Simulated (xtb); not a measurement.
xtb input (GFN2-xTB):

```bash
xtb mol.xyz --gfn 2 --ohess tight --chrg -1 --uhf 1
```
mol.xyz:
```
3

Sn     0.03397728     0.00254692     0.89834481
F      0.76393562     1.39830034    -0.42410346
F     -0.79593797    -1.38485465    -0.45630188
```

End of the output:

```
       1     95.90    -1.05423 ( 93.12%)    -0.86317 (  6.88%)    -1.04108
       2    282.88    -0.45205 ( 99.90%)    -0.54301 (  0.10%)    -0.45214
   ------------------------------------------------------------------------

   temp. (K)  partition function   enthalpy   heat capacity  entropy
                                   cal/mol     cal/K/mol   cal/K/mol   J/K/mol
 298.15  VIB   4.58                  987.881      5.216      6.293
         ROT  0.400E+05              888.752      2.981     24.037
         INT  0.183E+06             1876.633      8.197     30.330
         TR   0.190E+28             1481.254      4.968     41.038
         TOT                        3357.8873    13.1650    71.3685   298.6056
Note: The following floating-point exceptions are signalling: IEEE_DENORMAL
normal termination of xtb

       T/K    H(0)-H(T)+PV         H(T)/Eh          T*S/Eh         G(T)/Eh
   ------------------------------------------------------------------------
    298.15    0.535113E-02    0.695459E-02    0.339095E-01   -0.269549E-01
   ------------------------------------------------------------------------

         :::::::::::::::::::::::::::::::::::::::::::::::::::::
         ::                  THERMODYNAMIC                  ::
         :::::::::::::::::::::::::::::::::::::::::::::::::::::
         :: total free energy         -11.882382323267 Eh   ::
         ::.................................................::
         :: total energy              -11.855427463258 Eh   ::
         :: zero point energy           0.001603460785 Eh   ::
         :: G(RRHO) w/o ZPVE           -0.028558320794 Eh   ::
         :: G(RRHO) contrib.           -0.026954860009 Eh   ::
         :::::::::::::::::::::::::::::::::::::::::::::::::::::

optimized geometry written to: xtbopt.xyz

           -------------------------------------------------
          | TOTAL ENERGY              -11.855427463258 Eh   |
          | TOTAL ENTHALPY            -11.848472868464 Eh   |
          | TOTAL FREE ENERGY         -11.882382323267 Eh   |
          | GRADIENT NORM               0.000062386979 Eh/α |
          | HOMO-LUMO GAP               1.486460219751 eV   |
           -------------------------------------------------

------------------------------------------------------------------------
------------------------------------------------------------------------
 total:
 SCF:
 ANC optimizer:
 analytical hessian:
```
